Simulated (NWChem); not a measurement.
Species: C2H4FNOSi; SMILES CC1=N[Si@H](F)O1

```xyz
10

C     -0.0926    -2.4839     0.3224
C      0.0802    -1.0340     0.0735
N      1.1645    -0.3337     0.0496
Si     0.0842     0.9724    -0.3961
F     -0.1239     2.1825     0.6401
O     -1.0651    -0.3003    -0.1818
H     -0.5868    -2.9488    -0.5440
H      0.8796    -2.9543     0.5054
H     -0.7566    -2.6280     1.1881
H      0.1202     1.5553    -1.7507
```
Atoms are numbered in this order, from 1.

Results from NWChem. Pople sets run with spherical d functions. Geometry: optimised at PBE0/def2-SVP. Atomic charges in e: unrestrained fits to the electrostatic potential beside Mulliken populations; buried atoms are poorly determined by the fit.

For level Hartree-Fock/6-31G*:

```
Item          Value
------------  -----
Mulliken C1   -0.58
Mulliken C2    0.70
Mulliken N3   -0.70
ESP Si4        1.33
Mulliken Si4   1.36
Mulliken F5   -0.51
```

Problem. What are these values for level B3LYP/def2-SVP?

Solution. 
| Item | Result |
|---|---|
| Mulliken C1 | 0.10 |
| Mulliken C2 | 0.12 |
| Mulliken N3 | -0.34 |
| ESP Si4 | 1.18 |
| Mulliken Si4 | 0.83 |
| Mulliken F5 | -0.31 |
